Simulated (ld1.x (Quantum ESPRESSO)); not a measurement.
# PBE ultrasoft dataset for Fe, non-relativistic all-electron reference.

```
Element                 : iron
Generator               : ld1.x (Quantum ESPRESSO) 7.5
Type                    : ultrasoft
Functional              : PBE
Relativity              : non-relativistic
Frozen core             : [Ne]
Valence charge          : 16
Reference configuration : 3s2 3p6 3d7 4s1 4p0
Partial waves           : 3s (bound): rcut 1.20, rcutus 1.35 bohr; 4s (bound): rcut 1.20, rcutus 1.35 bohr; 3p (bound): rc 1.20 bohr; 4p (bound, empty): rc 1.20 bohr; 3d (bound): rcut 0.60, rcutus 0.80 bohr; 3d channel at 0.85 Ry: rcut 0.60, rcutus 0.80 bohr
Local potential         : all-electron potential smoothed inside 0.70 bohr (lloc = -1)
Core correction         : a·sin(br)/r model core, default radius (core density twice the valence density)
Augmentation charge     : PSQ, radius 0.45 bohr
```

All-electron outer shells of the reference configuration (PBE, non-relativistic, ld1.x):

```tsv
shell	level (eV)	outermost node (bohr)	outermost maximum (bohr)
2p	-690.60	–	0.18
3s	-87.27	0.33	0.71
3p	-55.08	0.30	0.72
4s	-4.13	1.02	2.56
3d	-3.93	–	0.72
4p	-0.87	1.13	3.83
```

Does the generator finish with these settings?

No. ld1.x (Quantum ESPRESSO) 7.5 stopped with "find_q: problem finding q": no Bessel wave vectors were found that match the logarithmic derivative at the chosen radius.

The calculation behind this lasted 0.16 s of wall time on one thread (processor not recorded).
